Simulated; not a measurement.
Species: neutral germanium. Configuration: [Ar] 3d9.5 4s2 4p2 5s0.5 (fractional occupations, a model configuration). Method: Dirac Kohn-Sham, PBE, spin-unpolarised, spherical densities, point nucleus; open shells fill j = l - 1/2 first; computed with a radial shooting solver on a logarithmic mesh with Libxc functionals.

Normalised radial functions P(r) = r R(r) (large component), r in bohr:

r	3p1/2	4s1/2	4p1/2
0.001564	0.0018	0.0214	0.0004
0.002468	0.0036	0.0324	0.0009
0.003925	0.0078	0.0485	0.0018
0.006193	0.0167	0.0699	0.0040
0.009849	0.0368	0.0965	0.0087
0.01554	0.0791	0.1219	0.0188
0.02471	0.1656	0.1315	0.0393
0.03899	0.3175	0.0980	0.0753
0.06152	0.5341	-0.0051	0.1262
0.09784	0.7146	-0.1591	0.1674
0.1544	0.5752	-0.2210	0.1294
0.2455	-0.1512	-0.0114	-0.0496
0.3874	-1.0852	0.3212	-0.2553
0.6161	-1.3079	0.2419	-0.2001
0.972	-0.7109	-0.3405	0.1876
1.534	-0.1699	-0.7686	0.5824
2.439	-0.0129	-0.6052	0.6374
3.848	-0.0002	-0.2082	0.3628
6.12	0.0000	-0.0254	0.1013
9.656	0.0000	-0.0008	0.0115
15.36	0.0000	0.0000	0.0003
24.23	0.0000	0.0000	0.0000

3p1/2: eigenvalue -125.84 eV, 1 radial node at r = 0.228 bohr, <r> = 0.636 bohr, 90 % of the charge inside 0.977 bohr. 4s1/2: eigenvalue -14.801 eV, 3 radial nodes at r = 0.0605, 0.249, 0.763 bohr, <r> = 2.02 bohr, 90 % of the charge inside 3.03 bohr. 4p1/2: eigenvalue -6.311 eV, 2 radial nodes at r = 0.222, 0.803 bohr, <r> = 2.58 bohr, 90 % of the charge inside 4.01 bohr.

Timing: the run behind this took 0.17 s of wall time on one thread (processor not recorded).
